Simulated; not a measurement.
# Relaxing a trial structure of C4H6Al+

The starting geometry of this gas-phase singlet was optimised with GFN2-xTB.

```
atom    x (Å)    y (Å)    z (Å)
   C   0.1132  -0.9023  -1.4058
   C   0.7130  -0.1484   1.1881
   C   1.4835  -0.1675  -1.4508
   C   1.0383  -0.2507  -0.2572
  Al  -1.1010  -0.4030   0.4068
   H   1.0748  -1.0448   1.7155
   H  -2.6132  -0.3996   0.3536
   H   1.1825   0.7191   1.6602
   H  -0.6241  -0.3442  -2.0141
   H   2.2072   0.1037  -2.1820
   H   0.1780  -1.9577  -1.6673
```

Question: Predict what becomes of its bonds when it is optimised with B3LYP-D3(BJ)/def2-SVP.

Answer: A bond breaks, giving a structure given below by its coordinates. Distances that change by over a tenth: C1–Al5 (2.24 → 1.97 Å), C2–Al5 (1.99 → 2.42 Å). Contacts that open: C1–C4 (1.61 → 2.37 Å).

The energy falls by 1.16 eV over 19 steps:

```
step  E − E(last) (eV)
   1             1.165
   3             0.996
   5             0.906
   7             0.667
   9             0.390
  11             0.047
  13             0.018
  15             0.001
  17             0.000
  19             0.000
```

Final geometry (Å):

| atom | x (Å) | y (Å) | z (Å) |
| --- | --- | --- | --- |
| C | -0.1216 | -0.7338 | -1.7732 |
| C | 0.9592 | -0.0758 | 1.3070 |
| C | 1.2819 | -0.3936 | -1.2710 |
| C | 1.3198 | -0.1961 | 0.0250 |
| Al | -0.9867 | -0.6387 | -0.0080 |
| H | 1.0929 | -0.9070 | 2.0161 |
| H | -2.1726 | -0.7165 | 1.0006 |
| H | 0.7484 | 0.9103 | 1.7483 |
| H | -0.4790 | 0.0021 | -2.5141 |
| H | 2.1613 | -0.3226 | -1.9229 |
| H | -0.1515 | -1.7236 | -2.2608 |

Frequencies at the end are all real (lowest 119 cm⁻¹). Run with an electronic-structure code, 100 s on 2 threads of AMD EPYC (Zen 3), with other jobs on the host.
